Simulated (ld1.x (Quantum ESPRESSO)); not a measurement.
Reading a pseudo-wave (Fm)

Columns: radius, all-electron u(r) and pseudo u(r) of the 6d shell (level -6.53 eV) of fermium in the configuration [Rn] 5f12 6d0 7s1 7p0; LDA (PZ), scalar-relativistic, TM scheme, ld1.x (Quantum ESPRESSO) 7.5.

| r (bohr) | all-electron | pseudo |
| --- | --- | --- |
| 0.205 | -0.1410 | -0.0023 |
| 0.410 | 0.0866 | -0.0179 |
| 0.615 | 0.2418 | -0.0564 |
| 0.820 | 0.0957 | -0.1216 |
| 1.025 | -0.1240 | -0.2100 |
| 1.230 | -0.3105 | -0.3118 |
| 1.435 | -0.4430 | -0.4137 |
| 1.640 | -0.5282 | -0.5028 |
| 1.845 | -0.5776 | -0.5697 |
| 2.050 | -0.6013 | -0.6104 |
| 2.255 | -0.6070 | -0.6260 |
| 2.460 | -0.6001 | -0.6214 |
| 2.665 | -0.5846 | -0.6027 |
| 2.870 | -0.5631 | -0.5757 |
| 3.075 | -0.5378 | -0.5450 |
| 3.280 | -0.5101 | -0.5133 |
| 3.485 | -0.4810 | -0.4820 |
| 3.690 | -0.4512 | -0.4514 |
| 3.895 | -0.4214 | -0.4214 |
| 4.100 | -0.3920 | -0.3920 |
| 4.305 | -0.3632 | -0.3632 |
| 4.510 | -0.3355 | -0.3355 |
| 4.715 | -0.3089 | -0.3089 |
| 4.920 | -0.2835 | -0.2835 |
| 5.125 | -0.2596 | -0.2596 |
| 5.330 | -0.2370 | -0.2370 |

Task: How many radial nodes do the two functions have?

Result: The all-electron 6d function has n − l − 1 = 3 (the table is too coarse to show those close to the nucleus); the pseudo-wave has 0, since the states of the same l below it are removed with the core.

Task: At about which radius was the pseudo-wave matched?

Result: 4.10 bohr. The columns agree to 0.0005 from 3.69 bohr on; several derivatives are matched, so the curves merge somewhat inside the radius.

Task: Is the pseudo-wave norm-conserving?

Result: Yes: the TM scheme keeps the norm inside the radius equal to the all-electron one, which fixes the energy derivative of the logarithmic derivative at the level.

The run behind this needed 3.4 s (wall time) on one thread (processor not recorded).
